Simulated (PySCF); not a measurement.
Job file and geometry (Å, from GFN2-xTB) of an NMR shielding run on SMILES OC[P@@H](=S)c1ccsc1, C₅H₇OPS₂, GIAO PBE0/pcSseg-1 NMR shielding, non-relativistic, gas phase in PySCF; density fitting, a coarse starting grid and PySCF grid level 2 are the driver's defaults:

```
{"job": {"kind": "nmr", "xc": "PBE0", "basis": "pcSseg-1"}, "charge": 0, "multiplicity": 1}
O     -3.298422     0.076872    -0.021632
C     -1.964439     0.293843    -0.358795
P     -0.885072    -0.607813     0.866672
S     -1.330380    -2.482420     0.991877
C      0.816767    -0.192938     0.443316
C      1.373540     1.114330     0.445515
C      2.672763     1.112044     0.065221
S      3.244259    -0.471035    -0.301317
C      1.717353    -1.145497     0.062159
H     -3.448482    -0.879336     0.049185
H     -1.786830     1.371557    -0.321037
H     -1.722440    -0.076716    -1.369912
H     -1.108041     0.156189     2.019935
H      0.823575     1.996025     0.722240
H      3.340055     1.946330    -0.023995
H      1.548196    -2.202491    -0.013361
```

Problem. Write the output of this run.

Solution. 
```
coarse grid: 15728 points
cycle   1  E = -1406.7297613681  dE =  1.712e+00  |g| = 6.976e-01  |ddm| = 4.125e+00
cycle   2  E = -1406.6120592759  dE =  1.177e-01  |g| = 1.025e+00  |ddm| = 2.134e+00
cycle   3  E = -1406.8340310254  dE = -2.220e-01  |g| = 9.999e-02  |ddm| = 1.422e+00
cycle   4  E = -1406.8354552228  dE = -1.424e-03  |g| = 6.600e-02  |ddm| = 2.066e-01
cycle   5  E = -1406.8365898054  dE = -1.135e-03  |g| = 1.826e-02  |ddm| = 1.008e-01
cycle   6  E = -1406.8366780575  dE = -8.825e-05  |g| = 4.281e-03  |ddm| = 2.592e-02
cycle   7  E = -1406.8366819095  dE = -3.852e-06  |g| = 1.298e-03  |ddm| = 4.856e-03
final grid: 140272 points
cycle   8  E = -1406.9050077751  dE = -2.673e-05  |g| = 1.243e-02  |ddm| = 4.367e-02
cycle   9  E = -1406.9049594541  dE =  4.832e-05  |g| = 1.861e-02  |ddm| = 3.202e-02
cycle  10  E = -1406.9050419842  dE = -8.253e-05  |g| = 2.364e-03  |ddm| = 2.290e-02
cycle  11  E = -1406.9050435559  dE = -1.572e-06  |g| = 4.005e-04  |ddm| = 3.441e-03
cycle  12  E = -1406.9050435911  dE = -3.519e-08  |g| = 1.246e-04  |ddm| = 4.936e-04
cycle  13  E = -1406.9050435945  dE = -3.346e-09  |g| = 3.848e-05  |ddm| = 1.520e-04
cycle  14  E = -1406.9050435948  dE = -3.452e-10  |g| = 1.118e-05  |ddm| = 5.061e-05
converged SCF energy = -1406.9050435948

GIAO shielding tensors (ppm)
atom      isotropic    diamagn.    paramagn.     s11        s22        s33       span
  0 O      322.715     383.462     -60.747    278.703    314.791    374.650     95.948
  1 C      116.773     253.359    -136.585     94.535    110.895    144.889     50.354
  2 P      328.475     965.210    -636.735    230.556    290.602    464.265    233.709
  3 S      851.787    1058.374    -206.587    716.619    888.338    950.402    233.783
  4 C       51.726     266.496    -214.769    -12.821     32.760    135.240    148.061
  5 C       57.744     250.893    -193.149    -26.140     45.929    153.443    179.583
  6 C       49.685     261.584    -211.900    -36.252     45.927    139.379    175.631
  7 S      252.844    1056.278    -803.434    105.391    237.946    415.196    309.805
  8 C       39.151     254.166    -215.016    -56.254     25.810    147.896    204.150
  9 H       29.321      30.118      -0.798     17.915     29.525     40.522     22.607
 10 H       27.277      31.569      -4.292     22.174     28.842     30.815      8.641
 11 H       28.060      31.855      -3.794     23.222     28.612     32.347      9.125
 12 H       24.033      28.379      -4.345     18.789     21.575     31.736     12.947
 13 H       24.561      32.318      -7.757     20.652     25.197     27.834      7.183
 14 H       24.325      30.493      -6.168     20.884     24.900     27.192      6.308
 15 H       23.577      31.531      -7.953     18.838     22.807     29.087     10.249
```

Problem. Turn these shieldings into chemical shifts. References, each an isolated molecule treated in the same way: 17O (σ = 336.08 ppm) against H2O; 13C (σ = 186.93 ppm) and 1H (σ = 31.72 ppm) against TMS; 31P (σ = 318.38 ppm) against H3PO4; CS2 for 33S (σ = 503.73 ppm).

Solution. Averaging equivalent atoms: O 0: 13.4; C 8: 147.8; C 6: 137.2; C 4: 135.2; C 5: 129.2; C 1: 70.2; P 2: -10.1; S 7: 251; S 3: -348; H 15: 8.14; H 12: 7.68; H 14: 7.39; H 13: 7.16; H 10: 4.44; H 11: 3.66; H 9: 2.40 ppm. Experimental scales use liquid or dissolved standards, which lie at an offset from isolated H2O (liquid H2O: subtract about 36 ppm) and H3PO4.

Size and cost of the density-fitted run: 209 basis functions, of the order of 100 core-seconds.
